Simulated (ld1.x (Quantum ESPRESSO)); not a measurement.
## BLYP TM dataset for tantalum (Ta), fully relativistic all-electron reference.

- Element: Ta
- Generator: ld1.x (Quantum ESPRESSO) 7.5
- Type: norm-conserving Troullier–Martins (Kleinman–Bylander form)
- Functional: BLYP
- Relativity: fully relativistic
- Frozen core: [Kr] 4d10
- Valence charge: 27
- Reference configuration: 4f14 5s2 5p6 5d3 6s1 6p0 (charge +1)
- Partial waves: 5p (bound): rc 1.30 bohr; 5d (bound): rc 2.25 bohr; 4f (bound): rc 0.50 bohr; 5s (bound): rc 1.95 bohr
- Local potential: the s channel
- Core correction: Bessel-smoothed model core inside 0.45 bohr

Open shells are filled in proportion to 2j + 1 (rel_dist='average').

Occupied shells without a wave of their own: 6s. They enter only through the test configuration that unscreens the potential, and ld1.x also counts them in the model core charge.

Problem. Does the generator finish with these settings?

Solution. No. ld1.x (Quantum ESPRESSO) 7.5 stopped with "run_pseudo: Errors in PS-KS equation": the pseudo-atom solver did not find the valence states with the expected number of nodes, which is the usual sign of a ghost state. Before that it printed "Warning: n=2, l=0 expected 1 nodes, found 2".

The calculation behind this lasted 1 s of wall time on one thread (processor not recorded).
